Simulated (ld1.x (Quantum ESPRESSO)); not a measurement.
Pseudopotential generation for gadolinium: TM, BLYP, scalar-relativistic.

gadolinium (Gd), norm-conserving Troullier–Martins (Kleinman–Bylander form), made with ld1.x (Quantum ESPRESSO) 7.5 (BLYP, scalar-relativistic). Core [Xe] 4f7, reference 5d1 6s1.5 6p0.5. Waves: 6s (bound): rc 2.55 bohr; 6p (bound): rc 3.90 bohr; 5d (bound): rc 3.25 bohr. Local part: all-electron potential smoothed inside 2.35 bohr (lloc = -1). Core correction: Bessel-smoothed model core, default radius (core density twice the valence density).

All-electron outer shells of the reference configuration (BLYP, scalar-relativistic, ld1.x):

```tsv
shell	level (eV)	outermost node (bohr)	outermost maximum (bohr)
5p	-27.68	0.70	1.35
4f	-9.12	–	0.56
6s	-4.39	1.60	3.33
5d	-2.92	0.79	1.97
6p	-1.49	1.92	4.55
```

Results:

| Item | Value |
| --- | --- |
| Cutoffs needed | 12 Ry and 21 Ry (the cutoffs (Ry, on a coarse ladder) from which the occupation-weighted sum of valence levels, in a spherical-Bessel basis at the reference potential, stays within 10 and 1 mRy of its value at 400 Ry) |
| Ghost test | ghost states, extra bound levels that the all-electron valence spectrum of the same l lacks: s at -25.1 eV, p at -2.35 eV; a true bound ghost makes a file unfit for plane-wave use (spherical-Bessel basis up to 400 Ry, 20 bohr box) |
| Configuration tests | 2 of 7 tests not solved or not reliable; not counted: 5d1 6s1 6p1 (solver errors, printed error -28.7 eV); 5d0 6s2 6p1 (solver errors, printed error -2.1 eV) |

Generation and tests took about 3.7 s on one core of a shared server CPU.
